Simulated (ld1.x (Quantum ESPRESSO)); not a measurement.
Logarithmic derivatives: curium, PAW

curium (Cm), PAW, made with ld1.x (Quantum ESPRESSO) 7.5 (PBE, fully relativistic). Core [Xe] 4f14 5d10 5f7, reference 6s2 6p6 6d1 7s2 7p0. Waves: 6s (bound): rcut 1.95, rcutus 2.10 bohr; 7s (bound): rcut 1.95, rcutus 2.10 bohr; 6p (bound): rcut 2.20, rcutus 2.45 bohr; 7p (bound, empty): rcut 2.20, rcutus 2.45 bohr; 6d (bound): rcut 2.55, rcutus 2.70 bohr; 6d channel at 1.85 Ry: rcut 2.55, rcutus 2.70 bohr. Local part: all-electron potential smoothed inside 2.45 bohr (lloc = -1). Core correction: Bessel-smoothed model core, default radius (core density twice the valence density). Augmentation charge: BESSEL, radius 1.70 bohr.

Open shells are filled in proportion to 2j + 1 (rel_dist='average').

The phase is arctan(r·u′/u) with u = r·R(r), unwrapped; energies in Ry, scanned from -6 to 5 Ry. A pole is an energy at which the radial function vanishes at the test radius. The pseudo phase is shifted by a multiple of π to meet the all-electron one at the reference energy, and phase errors are pseudo minus all-electron; the curves can meet again beyond the range given. Levels narrower than the energy grid can be missing from the lists of poles.

**Question.** For each channel, where are the poles, and over which energies does the pseudopotential scatter like the atom?

**Answer.**

```json
{"channel": "s", "radius (bohr)": "2.94", "reference energy (Ry)": "-0.33", "poles, all-electron": "-4.06, 2.36", "poles, pseudo": "-4.06, 2.39", "unbroken range about the reference energy with phases within 0.05 rad": "the whole range", "phase error 1 Ry above the reference energy (rad)": "+0.001"}
{"channel": "p1/2", "radius (bohr)": "2.94", "reference energy (Ry)": "-0.12", "poles, all-electron": "-2.47, 3.48", "poles, pseudo": "-2.47, -0.82, 2.79", "unbroken range about the reference energy with phases within 0.05 rad": "-0.7 to 0.4", "phase error 1 Ry above the reference energy (rad)": "-0.140"}
{"channel": "p3/2", "radius (bohr)": "2.94", "reference energy (Ry)": "-0.07", "poles, all-electron": "-1.45, 4.59", "poles, pseudo": "-1.45, 4.83", "unbroken range about the reference energy with phases within 0.05 rad": "the whole range", "phase error 1 Ry above the reference energy (rad)": "+0.002"}
{"channel": "d3/2", "radius (bohr)": "2.94", "reference energy (Ry)": "-0.17", "poles, all-electron": "0.77", "poles, pseudo": "0.77", "unbroken range about the reference energy with phases within 0.05 rad": "below 3.3", "phase error 1 Ry above the reference energy (rad)": "+0.000"}
{"channel": "d5/2", "radius (bohr)": "2.94", "reference energy (Ry)": "-0.13", "poles, all-electron": "0.94", "poles, pseudo": "0.94", "unbroken range about the reference energy with phases within 0.05 rad": "below 3.5", "phase error 1 Ry above the reference energy (rad)": "+0.000"}
```

The ghost test of this file was not conclusive.

Phases in the p1/2 channel:

```tsv
E (Ry)	all-electron	pseudo
-6.00	1.420	4.563
-5.74	1.416	4.559
-5.48	1.411	4.554
-5.22	1.406	4.549
-4.96	1.401	4.543
-4.70	1.394	4.537
-4.44	1.386	4.530
-4.18	1.377	4.521
-3.92	1.366	4.510
-3.66	1.351	4.495
-3.40	1.330	4.475
-3.14	1.292	4.438
-2.88	1.182	4.331
-2.62	-0.975	2.170
-2.36	-1.655	1.489
-2.10	-1.732	1.414
-1.84	-1.771	1.377
-1.58	-1.803	1.348
-1.32	-1.834	1.321
-1.06	-1.869	1.298
-0.80	-1.911	-2.024
-0.54	-1.968	-1.977
-0.28	-2.049	-2.050
-0.02	-2.174	-2.174
0.24	-2.389	-2.401
0.50	-2.787	-2.849
0.76	-3.400	-3.535
1.02	-3.922	-4.049
1.28	-4.214	-4.313
1.54	-4.376	-4.456
1.80	-4.475	-4.545
2.06	-4.542	-4.605
2.32	-4.590	-4.651
2.58	-4.627	-4.687
2.84	-4.656	-4.718
3.10	-4.681	-4.745
3.36	-4.703	-4.771
3.62	-4.722	-4.797
3.88	-4.741	-4.823
4.14	-4.758	-4.852
4.40	-4.776	-4.886
4.66	-4.794	-4.926
4.92	-4.813	-4.979
```

Time and hardware: the run behind this took 2.3 s (wall time) on one thread (processor not recorded).
